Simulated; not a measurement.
The numbers below are computed, except where a source is named.
Correlation energies from several functionals, in hartree. Species: Re [Xe] 4f14 5d5 6s2; Sb47+ [He] 2s2; Og [Rn] 5f14 6d10 7s2 7p6; Ar3+ [Ne] 3s2 3p3. Code: a radial shooting solver on a logarithmic mesh with Libxc functionals. Model: non-relativistic Kohn-Sham, r2SCAN, spin-polarised, spherical densities, point nucleus; meta-GGA in the generalised Kohn-Sham scheme. Every spin shell is full or empty, so the densities are truly spherical. Functionals are evaluated on that one density, not self-consistently.

| functional | Re | Sb47+ | Og | Ar3+ |
|---|---|---|---|---|
| PW92 | -7.6665 | -0.52474 | -12.885 | -1.2301 |
| PZ | -7.6662 | -0.52666 | -12.907 | -1.2235 |
| PBE | -4.4760 | -0.11265 | -7.8600 | -0.56521 |
| P86 | -5.0403 | -0.37227 | -8.7862 | -0.64663 |
| PW91 | -4.8074 | -0.15746 | -8.3917 | -0.62686 |
| TPSS | -4.4726 | -0.11502 | -7.8543 | -0.57159 |
| r2SCAN | -4.5516 | -0.12277 | -7.9053 | -0.56920 |
| B95 | -5.5403 | -0.22884 | -9.8526 | -0.67781 |

Time and hardware: 4 timed runs behind this took 0.11 to 0.53 s of wall time each, on one thread (processor not recorded).
